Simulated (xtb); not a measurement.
xtb input (GFN2-xTB):

```bash
xtb mol.xyz --gfn 2 --sp --chrg 0 --uhf 0
```
mol.xyz:
```
3

Te    -0.00070909     0.04327509     0.00226130
H     -1.16040669    -1.14501690    -0.04830027
H      1.19727946    -1.10528797    -0.06928709
```

Output:

```
           -------------------------------------------------
          |                Calculation Setup                |
           -------------------------------------------------

           -------------------------------------------------
          |                 G F N 2 - x T B                 |
           -------------------------------------------------

        Reference                      10.1021/acs.jctc.8b01176
      * Hamiltonian:
        H0-scaling (s, p, d)           1.850000    2.230000    2.230000
        zeta-weighting                 0.500000
      * Dispersion:
        s8                             2.700000
        a1                             0.520000
        a2                             5.000000
        s9                             5.000000
      * Repulsion:
        kExp                           1.500000    1.000000
        rExp                           1.000000
      * Coulomb:
        alpha                          2.000000
        third order                    shell-resolved
        anisotropic                    true
        a3                             3.000000
        a5                             4.000000
        cn-shift                       1.200000
        cn-exp                         4.000000
        max-rad                        5.000000

          ...................................................
          :                      SETUP                      :
          :.................................................:
          :  # basis functions                  12          :
          :  # atomic orbitals                  11          :
          :  # shells                            5          :
          :  # electrons                         8          :
          :  max. iterations                   250          :
          :  Hamiltonian                  GFN2-xTB          :
          :  restarted?                      false          :
          :  GBSA solvation                  false          :
          :  PC potential                    false          :
          :  electronic temp.          300.0000000     K    :
          :  accuracy                    1.0000000          :
          :  -> integral cutoff          0.2500000E+02      :
          :  -> integral neglect         0.1000000E-07      :
          :  -> SCF convergence          0.1000000E-05 Eh   :
          :  -> wf. convergence          0.1000000E-03 e    :
          :  Broyden damping             0.4000000          :
          :  net charge                          0          :
          :  unpaired electrons                  0          :
          ...................................................

 iter      E             dE          RMSdq      gap      omega  full diag
   1     -4.0876877 -0.408769E+01  0.165E+01    4.14       0.0  T
   2     -4.0981005 -0.104128E-01  0.682E+00    4.44       1.0  T
   3     -4.0968305  0.126997E-02  0.486E+00    4.33       1.0  T
   4     -4.1002283 -0.339775E-02  0.176E-01    4.46       1.0  T
   5     -4.1002325 -0.421306E-05  0.492E-02    4.46       1.2  T
   6     -4.1002327 -0.144431E-06  0.807E-03    4.47       7.2  T
   7     -4.1002327 -0.869812E-08  0.661E-04    4.46      87.3  T
   8     -4.1002327 -0.425902E-09  0.796E-05    4.46     725.3  T

   *** convergence criteria satisfied after 8 iterations ***

         #    Occupation            Energy/Eh            Energy/eV
      -------------------------------------------------------------
         1        2.0000           -0.8033699             -21.8608
         2        2.0000           -0.4527663             -12.3204
         3        2.0000           -0.4355026             -11.8506
         4        2.0000           -0.3488551              -9.4928 (HOMO)
         5                         -0.1847715              -5.0279 (LUMO)
         6                         -0.1161812              -3.1615
         7                          0.0132414               0.3603
         8                          0.0168365               0.4581
         9                          0.0268113               0.7296
       ...                                ...                  ...
        11                          0.7736738              21.0527
      -------------------------------------------------------------
                  HL-Gap            0.1640836 Eh            4.4649 eV
             Fermi-level           -0.2668133 Eh           -7.2604 eV

 SCC (total)                   0 d,  0 h,  0 min,  0.002 sec
 SCC setup                      ...        0 min,  0.000 sec (  4.946%)
 Dispersion                     ...        0 min,  0.000 sec (  2.038%)
 classical contributions        ...        0 min,  0.000 sec (  0.887%)
 integral evaluation            ...        0 min,  0.000 sec ( 15.524%)
 iterations                     ...        0 min,  0.001 sec ( 59.331%)
 molecular gradient             ...        0 min,  0.000 sec ( 10.621%)
 printout                       ...        0 min,  0.000 sec (  5.950%)

         :::::::::::::::::::::::::::::::::::::::::::::::::::::
         ::                     SUMMARY                     ::
         :::::::::::::::::::::::::::::::::::::::::::::::::::::
         :: total energy              -4.091522337825 Eh    ::
         :: gradient norm              0.009322953314 Eh/a0 ::
         :: HOMO-LUMO gap              4.464941667578 eV    ::
         ::.................................................::
         :: SCC energy                -4.100232661497 Eh    ::
         :: -> isotropic ES           -0.000000121270 Eh    ::
         :: -> anisotropic ES          0.000370900781 Eh    ::
         :: -> anisotropic XC         -0.001058052735 Eh    ::
         :: -> dispersion             -0.000674980433 Eh    ::
         :: repulsion energy           0.008710323672 Eh    ::
         :: add. restraining           0.000000000000 Eh    ::
         :: total charge               0.000000000000 e     ::
         :::::::::::::::::::::::::::::::::::::::::::::::::::::

           -------------------------------------------------
          |                Property Printout                |
           -------------------------------------------------

    * Orbital Energies and Occupations

         #    Occupation            Energy/Eh            Energy/eV
      -------------------------------------------------------------
         1        2.0000           -0.8033699             -21.8608
         2        2.0000           -0.4527663             -12.3204
         3        2.0000           -0.4355026             -11.8506
         4        2.0000           -0.3488551              -9.4928 (HOMO)
         5                         -0.1847715              -5.0279 (LUMO)
         6                         -0.1161812              -3.1615
         7                          0.0132414               0.3603
         8                          0.0168365               0.4581
         9                          0.0268113               0.7296
        10                          0.3266964               8.8899
        11                          0.7736738              21.0527
      -------------------------------------------------------------
                  HL-Gap            0.1640836 Eh            4.4649 eV
             Fermi-level           -0.2668133 Eh           -7.2604 eV

     #   Z          covCN         q      C6AA      α(0)
     1  52 Te       1.896     0.000   421.443    37.943
     2   1 H        0.948    -0.000     3.056     2.733
     3   1 H        0.948    -0.000     3.056     2.733

 Mol. C6AA /au·bohr⁶  :        575.804726
 Mol. C8AA /au·bohr⁸  :      47906.552946
 Mol. α(0) /au        :         43.408594

Wiberg/Mayer (AO) data.
largest (>0.10) Wiberg bond orders for each atom

 ---------------------------------------------------------------------------
Note: The following floating-point exceptions are signalling: IEEE_DENORMAL
normal termination of xtb
     #   Z sym  total        # sym  WBO       # sym  WBO       # sym  WBO
 ---------------------------------------------------------------------------
     1  52 Te   1.977 --     3 H    0.988     2 H    0.988
     2   1 H    1.000 --     1 Te   0.988
     3   1 H    1.000 --     1 Te   0.988
 ---------------------------------------------------------------------------

Topologies differ in total number of bonds
Writing topology from bond orders to xtbtopo.mol

molecular dipole:
                 x           y           z       tot (Debye)
 q only:       -0.000       0.001       0.000
   full:       -0.002       0.149       0.008       0.380
molecular quadrupole (traceless):
                xx          xy          yy          xz          yz          zz
 q only:       -0.001      -0.000      -0.001       0.000      -0.000       0.001
  q+dip:        0.228      -0.001       0.300      -0.007       0.043      -0.528
   full:        1.768       0.016       0.895      -0.043       0.186      -2.662

           -------------------------------------------------
          | TOTAL ENERGY               -4.091522337825 Eh   |
          | GRADIENT NORM               0.009322953314 Eh/α |
          | HOMO-LUMO GAP               4.464941667578 eV   |
           -------------------------------------------------

------------------------------------------------------------------------
------------------------------------------------------------------------
 total:
 SCF:
```
